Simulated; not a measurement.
Results of a calculation; reference values are marked as such.
Species: Ra5+. Configuration: [Hg] 6p3.

Code: a radial shooting solver on a logarithmic mesh with Libxc functionals. Model: Dirac Kohn-Sham, PBE, spin-unpolarised, spherical densities, finite nucleus; open shells fill j = l - 1/2 first; Fermi nuclear charge, rms radius 5.7211 fm.

Energy parts (Ry):
| part | energy |
|---|---|
| total | -50066.9052 |
| kinetic | 59909.7026 |
| electron-nucleus | -127683.4523 |
| Hartree | 18586.7133 |
| exchange-correlation | -879.8689 |

Orbitals (lengths in bohr, moments of r in powers of bohr; r(90%) holds 90 % of the orbital's charge):
| orbital | occ. | eigenvalue (Ry) | r(90%) | <1/r> |
|---|---|---|---|---|
| 1s1/2 | 2 | -7640.280 | 0.0269 | 113.4 |
| 2s1/2 | 2 | -1405.839 | 0.0954 | 28.42 |
| 2p1/2 | 2 | -1354.772 | 0.0829 | 28.39 |
| 2p3/2 | 4 | -1128.764 | 0.0957 | 21.65 |
| 3s1/2 | 2 | -351.4628 | 0.232 | 10.38 |
| 3p1/2 | 2 | -328.0504 | 0.224 | 10.30 |
| 3p3/2 | 4 | -276.6056 | 0.248 | 8.524 |
| 3d3/2 | 4 | -238.5428 | 0.223 | 8.426 |
| 3d5/2 | 6 | -227.8728 | 0.229 | 8.052 |
| 4s1/2 | 2 | -89.00627 | 0.493 | 4.439 |
| 4p1/2 | 2 | -78.56337 | 0.497 | 4.331 |
| 4p3/2 | 4 | -65.46561 | 0.547 | 3.720 |
| 4d3/2 | 4 | -48.55720 | 0.561 | 3.534 |
| 4d5/2 | 6 | -46.12336 | 0.576 | 3.403 |
| 4f5/2 | 6 | -23.99305 | 0.601 | 3.113 |
| 4f7/2 | 8 | -23.38771 | 0.610 | 3.063 |
| 5s1/2 | 2 | -21.40223 | 1.04 | 1.928 |
| 5p1/2 | 2 | -17.51004 | 1.10 | 1.815 |
| 5p3/2 | 4 | -14.62952 | 1.21 | 1.592 |
| 5d3/2 | 4 | -8.95135 | 1.42 | 1.360 |
| 5d5/2 | 6 | -8.53784 | 1.46 | 1.313 |
| 6s1/2 | 2 | -5.97981 | 2.26 | 0.8235 |
| 6p1/2 | 2 | -4.85076 | 2.51 | 0.7396 |
| 6p3/2 | 1 | -4.32342 | 2.75 | 0.6634 |

The highest occupied level is 6p3/2 at -58.823 eV. The electron density at the nucleus is 4.434e+06 e/bohr^3. The density falls to 0.001 e/bohr^3 at r = 3.34 bohr.

The calculation behind this took 0.15 s (wall time) on one thread (processor not recorded).
